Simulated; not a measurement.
Reaction (ligand exchange at the Si–O bond): `[F][Ti]([F])([F])[O][SiH3]` + `BN[SiH2]C` → `BN([SiH3])[SiH2]C` + `[OH][Ti]([F])([F])[F]`

Computed with an electronic-structure code on PBE0-D4/def2-TZVP structures; ΔE is electronic, products minus reactants. CCSD(T)/CBS adds triple-zeta CCSD(T) − MP2 to the extrapolated MP2 energy (def2 sets, frozen cores). This one scheme is used for every species. Functionals use def2-TZVPP. B3LYP here is the variant with VWN-RPA as its local correlation; programs differ in this. For Ti outer-core shells are correlated without core-valence functions, which leaves a few kJ/mol of doubt a bond. Scalar relativity is left out up to krypton. One conformer a species, not always the lowest.

```tsv
level	ΔE (kJ/mol)
PBE0-D4	67.4
B3LYP-D4	73.9
MP2/def2-TZVPP	72.2
CCSD/def2-TZVPP	76.1
```

(1) What does CCSD(T)/CBS give? (Estimate.)

(2) What do rigid-rotor, harmonic-oscillator terms from PBE0-D4/def2-TZVP frequencies (298.15 K, 1 bar) make of the CCSD(T)/CBS value? (Best estimate.)

Largest T1 diagnostic among the species: 0.023, so the coupled-cluster value is less sure than usual.

Answers

(1) The program gave: +71.4 kJ/mol. The listed levels differ from it by -4.0, 2.5, 0.8, 4.7 kJ/mol.

(2) The program gave: ΔZPE = -5.4 kJ/mol, ΔH = +66.5 kJ/mol, ΔS = -10 J/(mol·K), ΔG = +69.4 kJ/mol. Modes under 50 cm⁻¹ make the entropy rough.

At CCSD(T), def2-SVP lies +7.9 kJ/mol from the extrapolated value and def2-TZVPP +2.3 kJ/mol. In def2-TZVPP, CCSD(T) changes the Hartree–Fock value by −18.0 kJ/mol (the triples alone add −2.4 kJ/mol) and MP2 changes it by −19.5 kJ/mol.

CCSD(T)/CBS has its own doubt, a few kJ/mol and more with outer-core shells, so smaller differences from it don't rank the levels.

Wall-clock times of runs on species here (6 to 15 atoms): PBE0-D4/def2-TZVPP single point (4 runs), 2.1 to 5.5 s each on 2 to 4 threads, plus one NVIDIA H100 GPU for one of the runs; PBE0-D4/def2-TZVP vibrational analysis (4 runs), 54 s to 3.8 min each on 2 to 4 threads, plus one NVIDIA H100 GPU for one of the runs. They ran on AMD EPYC 7R13 or Arm Neoverse V2 (where recorded). Some hosts and some GPUs were shared with other jobs. The program was a development build.
